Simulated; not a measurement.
`N[Si]([SiH3])(Cl)Cl` + `O[CH2][SnH3]` → `[SiH3]O[CH2][SnH3]` + `N[SiH](Cl)Cl`  (cleavage of the Si–Si bond)

Gas-phase electronic energies from the program, PBE0-D4/def2-TZVP geometries. CCSD(T)/CBS is the MP2 limit (def2-TZVPP, def2-QZVPP) plus CCSD(T) − MP2 in def2-TZVPP, frozen cores. DFT in def2-TZVPP. def2 core potentials past Kr. For Sn outer-core shells are correlated without core-valence functions, which leaves a few kJ/mol of doubt a bond. Each species was taken in one conformer, which may not be the lowest.

`N[Si]([SiH3])(Cl)Cl`:

Z-matrix (Å, degrees):
```
Si
Si 1 2.332
Cl 1 2.052 2 111.4
N 1 1.698 2 112.0 3 118.4
Cl 1 2.069 2 107.0 3 -116.0
H 2 1.484 1 109.3 3 66.1
H 2 1.485 1 110.0 3 -54.8
H 2 1.488 1 108.7 3 -174.4
H 4 1.008 1 120.1 2 55.4
H 4 1.008 1 120.1 2 -158.3
```

`O[CH2][SnH3]`:

Cartesian coordinates in Å:
```
O -1.445 1.052 -0.562
C -0.342 0.246 -0.925
Sn 0.835 -0.383 0.792
H -2.052 0.528 -0.035
H 0.292 0.855 -1.569
H -0.646 -0.634 -1.504
H -0.265 -1.002 1.952
H 1.956 -1.606 0.378
H 1.666 0.943 1.473
```

`[SiH3]O[CH2][SnH3]`:

Z-matrix (Å, degrees):
```
Si
O 1 1.645
H 1 1.480 2 106.3
H 1 1.490 2 110.3 3 120.3
H 1 1.489 2 111.1 3 -120.1
C 2 1.414 1 122.5 3 -176.9
Sn 6 2.172 2 111.1 1 -101.0
H 6 1.097 2 112.1 1 21.9
H 6 1.093 2 108.3 1 139.9
H 7 1.711 6 109.9 2 177.2
H 7 1.707 6 109.3 2 57.0
H 7 1.706 6 109.1 2 -62.7
```

`N[SiH](Cl)Cl`:

```xyz
7

N    -0.520    0.961    0.210
Si    0.390   -0.454    0.034
Cl   -0.580   -1.937    1.047
Cl    0.623   -1.104   -1.903
H    -1.523    0.940    0.125
H    -0.137    1.847   -0.081
H     1.746   -0.253    0.569
```

| level | ΔE (kJ/mol) |
| --- | --- |
| PBE-D4 | -62.2 |
| LC-ωPBE | -81.9 |
| HF/def2-TZVPP | -113.4 |
| CCSD/CBS(def2) | -92.5 |

Q: What does CCSD(T)/CBS give? (An estimate is asked.)

A: Computed: -89.2 kJ/mol. The listed levels differ from it by 27.0, 7.3, -24.2, -3.3 kJ/mol.

Largest T1 diagnostic among the species: 0.013.

From r2SCAN to r2SCAN0 (25 % exact exchange), in def2-TZVPP and without D4, ΔE moves by −3.7 kJ/mol. Leaving LDA and LC-ωPBE aside and taking each functional with its dispersion term where it has one, the values, not all of them listed here, spread over 34.5 kJ/mol, from BHLYP-D4 to PBE-D4. LDA lies −3.5 kJ/mol from PBE without D4. At CCSD(T), def2-SVP lies +4.4 kJ/mol from the extrapolated value and def2-TZVPP −1.6 kJ/mol.

CCSD(T)/CBS has its own doubt, a few kJ/mol and more with outer-core shells, so smaller differences from it don't rank the levels.

Wall-clock times of runs on species here (7 to 12 atoms): PBE-D4/def2-TZVPP single point (4 runs), 2 to 3.2 s each; BHLYP-D4/def2-TZVPP single point (4 runs), 2.3 to 4.7 s each; PBE0-D4/def2-TZVPP single point (4 runs), 2.4 to 4.5 s each; MP2/def2-QZVPP single point (4 runs), 14 to 24 s each; PBE0-D4/def2-TZVP relaxation (4 runs), 29 s to 2.2 min each; PBE0-D4/def2-TZVP vibrational analysis (4 runs), 90 s to 3.1 min each. They ran on 2 to 4 threads of various AMD EPYC, Arm Neoverse and Intel Xeon processors (where recorded). Some hosts were shared, so the times are rough. The program was a development build.
